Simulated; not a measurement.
Reaction (redistribution): `BBBr` + `NC[SiH3]` → `BBr` + `B[SiH2]CN`

Gas-phase electronic energies from the program, PBE0-D4/def2-TZVP geometries. CCSD(T)/CBS adds triple-zeta CCSD(T) − MP2 to the extrapolated MP2 energy (def2 sets, frozen cores). DFT in def2-TZVPP. For Br outer-core shells are correlated without core-valence functions, which leaves a few kJ/mol of doubt a bond. Scalar relativity is left out up to krypton. Each species was taken in one conformer, which may not be the lowest.

`BBBr`:

Cartesian coordinates in Å:
```
B -0.186 -0.134 0.851
B 0.276 -0.152 -0.727
Br -0.174 1.473 -1.644
H -1.277 -0.498 1.188
H 0.532 0.296 1.708
H 0.828 -0.985 -1.376
```

`NC[SiH3]`:

Cartesian coordinates in Å:
```
N -0.280 -1.164 0.926
C 0.110 -0.603 -0.362
Si -0.096 1.269 -0.341
H 0.322 -0.823 1.665
H -0.206 -2.174 0.924
H -0.564 -0.990 -1.134
H 1.131 -0.855 -0.691
H 0.675 1.838 0.800
H -1.524 1.647 -0.183
H 0.432 1.855 -1.604
```

`BBr`:

Z-matrix (Å, degrees):
```
B
Br 1 1.891
H 1 1.188 2 117.8
H 1 1.188 2 117.8 3 180.0
```

`B[SiH2]CN`:

```xyz
12

B     2.338    0.295    0.361
Si    0.365    0.672    0.416
C    -0.717   -0.723   -0.251
N    -2.122   -0.342   -0.271
H     2.808   -0.658   -0.190
H     3.105    1.056    0.875
H    -0.061    1.042    1.796
H     0.150    1.883   -0.440
H    -0.308   -1.044   -1.224
H    -0.592   -1.577    0.425
H    -2.700   -1.081   -0.652
H    -2.268    0.477   -0.846
```

```csv
level,ΔE (kJ/mol)
RPA@PBE/def2-TZVPP,15.8
MP2/CBS(def2),20.7
```

Question: What does CCSD(T)/CBS give? (Estimate.)

Answer: the program gave: +19.2 kJ/mol. The listed levels differ from it by -3.4, 1.5 kJ/mol.

Largest T1 diagnostic among the species: 0.011.

Leaving LDA and LC-ωPBE aside and taking each functional with its dispersion term where it has one, the values, not all of them listed here, spread over 6.5 kJ/mol, from PBE-QIDH to B97M-V. LDA lies +3.5 kJ/mol from PBE without D4.

CCSD(T)/CBS has its own doubt, a few kJ/mol and more with outer-core shells, so smaller differences from it don't rank the levels.

Wall times of runs on species here (4 to 12 atoms): PBE0-D4/def2-TZVPP single point (4 runs), 1.4 to 4.1 s each; LC-wPBE/def2-TZVPP single point (3 runs), 1.8 to 4.1 s each; B97M-V/def2-TZVPP single point (4 runs), 6.5 to 14 s each; PBE0-D4/def2-TZVP relaxation (4 runs), 7 s to 1.7 min each; CCSD(T)/def2-TZVPP single point (4 runs), 4.1 s to 11 min each; PBE0-D4/def2-TZVP vibrational analysis (4 runs), 18 s to 3.7 min each. They ran on 2 threads of Arm Neoverse V1 or Arm Neoverse V2 (where recorded). Some hosts were shared, and the program was a development build.
